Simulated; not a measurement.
Values are calculated unless marked as measured or tabulated.
Effect of the nuclear size on neutral nobelium, [Rn] 5f14 7s2. Code: a radial shooting solver on a logarithmic mesh with Libxc functionals. Model: Dirac Kohn-Sham, BLYP, spin-unpolarised, spherical densities, finite nucleus; Fermi nuclear charge, rms radius 5.9 fm. The rms radius is varied about that value; shifts are against it.

| rms radius (fm) | total energy shift (eV) | density at nucleus (e/bohr^3) | 1s1/2 shift (meV) | 2s1/2 shift (meV) | 5p1/2 shift (meV) | 6s1/2 shift (meV) | 6p1/2 shift (meV) | 7s1/2 shift (meV) | 7p1/2 (empty) shift (meV) |
|---|---|---|---|---|---|---|---|---|---|
| 4.7309 | -358 | 1.702e+07 | -134000 | -25300 | -47.3 | -88.1 | -1.99 | -3.55 | 2.00 |
| 5.368 | -166 | 1.553e+07 | -61800 | -11700 | -21.9 | -40.7 | -0.933 | -1.64 | 0.925 |
| 5.8989 | 0 | 1.45e+07 | 0.000 | 0.000 | 0.000 | 0.000 | 0.000 | 0.000 | 0.000 |
| 6.477 | 185 | 1.354e+07 | 69100 | 13000 | 24.7 | 45.4 | 1.07 | 1.83 | -1.03 |
| 6.9607 | 344 | 1.285e+07 | 128000 | 24200 | 45.9 | 84.2 | 2.00 | 3.39 | -1.92 |

Slopes of the eigenvalues against <r^2> in GHz/fm^2, as finite differences over the two radii next to the reference (eigenvalue slopes, not the field-shift constants of lines): 1s1/2 2410000, 2s1/2 455000, 5p1/2 858, 6s1/2 1580, 6p1/2 36.8, 7s1/2 63.8, 7p1/2 (empty) -36.0.

Timing: 5 timed runs behind this took 0.17 s of wall time each, on one thread (processor not recorded).
